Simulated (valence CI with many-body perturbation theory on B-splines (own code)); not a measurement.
Md86+: electric-dipole lines

Computed by valence CI with perturbative core correlation (CI+MBPT): five valence electrons over a frozen Dirac-Fock core [Ne], a basis of 9 s, 9 p, 8 d, 6 f, 3 g, 1 h functions for each j, with the one-electron correlation potential Σ1, the two-electron term Σ2, the three-electron term Σ3, Breit, model QED; selected CI, second order for the rest (own B-spline code, finite nucleus).

No measured spectrum was set against this ion. As an estimate, large intervals hold to a few tenths of a per cent, small ones and those within an open d or f shell to about a per cent. Among the levels kept, up to 620 cm⁻¹ of a level comes from second order outside the variational space, and about a tenth of that is noise between levels of different J, which matters for small intervals.

Lines 1 to 50 of 224 in falling wavelength, among levels below 2825.0 eV, chosen from the strongest by gf and those to the six lowest levels. Wavelengths and rates use the calculated energies. Electric multipoles are in the length gauge, E1 and E2 with the static RPA response of the core. Weak lines are less certain than strong ones. Lines between different terms over intervals too small for the method are left out, as are lines whose strength nearly cancels. The highest levels of a list are the least certain.

Levels are named by their leading jj configuration (3d3/2^4 stands for four electrons in 3d with j = 3/2), which in mixed levels can hold well under half, so a name can repeat and another be missing. Letters in brackets count levels of one name in rising energy.

```tsv
λ vac (Å)	Upper	Lower	A (s⁻¹)	log gf	Branch %
61.55	(3s 3p1/2^2 3p3/2 3d3/2) J=5/2 [a]	(3s^2 3p1/2 3p3/2 3d3/2) J=3/2 [c]	3.44e+09	-1.93	1.4
56.01	(3s 3p1/2^2 3d3/2^2) J=5/2	(3s^2 3p1/2 3d3/2^2) J=3/2	1.32e+10	-1.43	5.9
51.55	(3s 3p1/2^2 3p3/2 3d3/2) J=3/2 [b]	(3s^2 3p1/2 3p3/2 3d3/2) J=3/2 [c]	7.62e+09	-1.92	0.1
50.00	(3s 3p1/2^2 3p3/2 3d3/2) J=7/2	(3s^2 3p1/2 3p3/2 3d3/2) J=5/2 [b]	2.07e+10	-1.21	9.8
47.09	(3s 3p1/2^2 3d3/2^2) J=1/2	(3s^2 3p1/2 3d3/2^2) J=1/2	4.80e+10	-1.50	23.3
46.36	(3s 3p1/2^2 3p3/2 3d3/2) J=1/2 [b]	(3s^2 3p1/2 3p3/2 3d3/2) J=1/2 [b]	1.96e+10	-1.90	0.1
44.68	(3s 3p1/2^2 3p3/2 3d5/2) J=9/2	(3s^2 3p1/2 3p3/2 3d5/2) J=9/2	2.84e+10	-1.07	29.6
44.68	(3s 3p1/2^2 3p3/2 3d5/2) J=7/2 [a]	(3s^2 3p1/2 3p3/2 3d5/2) J=7/2 [b]	1.81e+10	-1.36	0.7
44.24	(3s 3p1/2^2 3p3/2^2) J=5/2	(3s^2 3p1/2 3p3/2^2) J=5/2	2.39e+10	-1.38	0.4
44.13	(3s 3p1/2^2 3p3/2 3d3/2) J=5/2 [a]	(3s^2 3p1/2 3p3/2 3d3/2) J=7/2	5.24e+09	-2.04	2.1
43.72	(3s 3p1/2^2 3p3/2 3d5/2) J=7/2 [a]	(3s^2 3p1/2 3p3/2 3d5/2) J=5/2 [b]	2.84e+10	-1.19	1.2
43.62	(3s 3p1/2^2 3p3/2 3d3/2) J=5/2 [b]	(3s^2 3p1/2 3p3/2 3d3/2) J=3/2 [c]	8.76e+09	-1.82	0.0
43.23	(3s^2 3p1/2 3p3/2 3d3/2) J=3/2 [a]	(3s^2 3p1/2 3p3/2^2) J=1/2	3.74e+08	-3.38	0.0
42.90	(3s 3p1/2^2 3d3/2^2) J=5/2	(3s 3p1/2^2 3p3/2 3d3/2) J=5/2 [b]	2.81e+10	-1.33	12.5
42.86	(3s 3p1/2^2 3p3/2 3d3/2) J=3/2 [a]	(3s^2 3p1/2 3p3/2 3d3/2) J=3/2 [b]	1.10e+10	-1.92	0.9
42.48	(3s 3p1/2^2 3p3/2 3d3/2) J=3/2 [a]	(3s^2 3p1/2 3p3/2 3d3/2) J=1/2 [a]	1.27e+10	-1.86	1.1
42.13	(3s 3p1/2^2 3p3/2 3d3/2) J=1/2 [a]	(3s^2 3p1/2 3p3/2 3d3/2) J=3/2 [b]	3.36e+10	-1.75	13.2
42.04	(3s 3p1/2^2 3p3/2 3d5/2) J=9/2	(3s^2 3p1/2 3p3/2 3d5/2) J=7/2 [a]	6.20e+10	-0.78	64.6
41.93	(3s 3p1/2^2 3p3/2^2) J=5/2	(3s^2 3p1/2 3p3/2^2) J=3/2	4.32e+10	-1.17	0.8
41.87	(3s 3p1/2^2 3p3/2 3d5/2) J=5/2	(3s^2 3p1/2 3p3/2 3d5/2) J=5/2 [a]	4.08e+10	-1.19	0.8
41.83	(3s 3p1/2^2 3p3/2 3d5/2) J=7/2 [b]	(3s^2 3p1/2 3p3/2 3d5/2) J=7/2 [b]	7.01e+09	-1.83	0.0
41.67	(3s 3p1/2^2 3p3/2 3d3/2) J=5/2 [a]	(3s^2 3p1/2 3p3/2 3d3/2) J=5/2 [a]	3.98e+10	-1.21	16.3
41.59	(3s 3p1/2^2 3p3/2 3d3/2) J=7/2	(3s^2 3p1/2 3p3/2 3d3/2) J=7/2	4.13e+10	-1.07	19.6
41.53	(3s 3p1/2^2 3p3/2^2) J=1/2	(3s^2 3p1/2 3p3/2^2) J=1/2	4.66e+10	-1.62	0.7
41.34	(3s 3p1/2^2 3p3/2 3d3/2) J=3/2 [a]	(3s^2 3p1/2 3p3/2 3d3/2) J=5/2 [a]	3.32e+10	-1.47	2.9
41.15	(3s 3p1/2^2 3p3/2 3d5/2) J=5/2	(3s^2 3p1/2 3p3/2 3d5/2) J=3/2 [a]	5.80e+10	-1.05	1.2
40.99	(3s 3p1/2^2 3p3/2 3d5/2) J=7/2 [b]	(3s^2 3p1/2 3p3/2 3d5/2) J=5/2 [b]	2.00e+10	-1.39	0.1
40.86	(3s 3p1/2^2 3p3/2 3d5/2) J=3/2 [b]	(3s^2 3p1/2 3p3/2 3d5/2) J=1/2	4.84e+10	-1.32	0.5
40.84	(3s 3p1/2^2 3p3/2 3d5/2) J=1/2	(3s^2 3p1/2 3p3/2 3d5/2) J=3/2 [b]	6.59e+10	-1.48	3.4
40.62	(3s 3p1/2^2 3p3/2 3d3/2) J=1/2 [a]	(3s 3p1/2^2 3p3/2^2) J=1/2	4.64e+10	-1.64	18.2
40.41	(3s^2 3p1/2 3p3/2 3d3/2) J=1/2 [a]	(3s^2 3p1/2 3p3/2^2) J=1/2	4.93e+10	-1.62	4.5
40.38	(3s 3p1/2^2 3p3/2 3d5/2) J=3/2 [b]	(3s^2 3p1/2 3p3/2 3d5/2) J=3/2 [b]	6.41e+10	-1.20	0.6
40.07	(3s^2 3p1/2 3p3/2 3d3/2) J=3/2 [b]	(3s^2 3p1/2 3p3/2^2) J=1/2	7.09e+09	-2.17	0.1
40.05	(3s 3p1/2^2 3p3/2 3d3/2) J=5/2 [a]	(3s^2 3p1/2 3p3/2 3d3/2) J=3/2 [a]	3.62e+10	-1.28	14.8
39.92	(3s^2 3p1/2 3p3/2 3d3/2) J=3/2 [a]	(3s^2 3p1/2 3p3/2^2) J=5/2	3.74e+10	-1.45	0.7
39.88	(3s^2 3p1/2 3d3/2 3d5/2) J=5/2 [a]	(3s^2 3p1/2 3p3/2 3d5/2) J=7/2 [b]	2.42e+10	-1.46	0.8
39.75	(3s 3p1/2^2 3p3/2 3d3/2) J=3/2 [a]	(3s^2 3p1/2 3p3/2 3d3/2) J=3/2 [a]	2.74e+10	-1.59	2.4
39.63	(3s 3p1/2^2 3p3/2 3d5/2) J=3/2 [a]	(3s^2 3p1/2 3p3/2 3d5/2) J=5/2 [a]	7.39e+10	-1.16	1.8
39.55	(3s^2 3p1/2 3d3/2 3d5/2) J=7/2 [a]	(3s^2 3p1/2 3p3/2 3d5/2) J=7/2 [b]	1.79e+10	-1.47	0.6
39.53	(3s 3p1/2^2 3d3/2^2) J=3/2	(3s^2 3p1/2 3d3/2^2) J=5/2	1.06e+11	-1.00	59.1
39.53	(3s 3p1/2^2 3p3/2 3d3/2) J=5/2 [b]	(3s^2 3p1/2 3p3/2 3d3/2) J=5/2 [b]	3.57e+10	-1.30	0.1
39.40	(3s 3p1/2^2 3p3/2 3d3/2) J=7/2	(3s^2 3p1/2 3p3/2 3d3/2) J=5/2 [a]	1.24e+10	-1.64	5.9
39.40	(3s 3p1/2^2 3p3/2 3d5/2) J=7/2 [a]	(3s^2 3p1/2 3p3/2 3d5/2) J=9/2	2.09e+10	-1.41	0.9
39.12	(3s^2 3p1/2 3d3/2 3d5/2) J=5/2 [a]	(3s^2 3p1/2 3p3/2 3d5/2) J=5/2 [b]	2.94e+10	-1.39	1.0
38.99	(3s 3p1/2^2 3p3/2 3d5/2) J=3/2 [a]	(3s^2 3p1/2 3p3/2 3d5/2) J=3/2 [a]	2.09e+10	-1.72	0.5
38.80	(3s^2 3p1/2 3d3/2 3d5/2) J=7/2 [a]	(3s^2 3p1/2 3p3/2 3d5/2) J=5/2 [b]	1.19e+10	-1.67	0.4
38.73	(3s^2 3p1/2 3d3/2 3d5/2) J=1/2	(3s^2 3p1/2 3p3/2 3d5/2) J=3/2 [b]	2.43e+10	-1.96	1.2
38.43	(3s^2 3p1/2 3p3/2 3d3/2) J=5/2 [a]	(3s^2 3p1/2 3p3/2^2) J=5/2	2.11e+10	-1.55	52.2
38.33	(3s^2 3p1/2 3d3/2^2) J=5/2	(3s^2 3p1/2 3p3/2 3d3/2) J=7/2	8.27e+10	-0.96	1.9
38.28	(3s^2 3p1/2 3d3/2 3d5/2) J=5/2 [b]	(3s^2 3p1/2 3p3/2 3d5/2) J=7/2 [b]	7.53e+10	-1.00	1.3
```

(1) How does gf follow from A for the line at 39.92 Å?

Results:

(1) gf = 1.4992 × (2J+1)_upper × A / σ², with σ = 2505293 cm⁻¹ and 2J+1 = 4: gf = 0.0357.

Timing: the run behind this needed 2.9 min (wall time) on one thread of Arm Neoverse V1. The host was shared, so the time is rough.
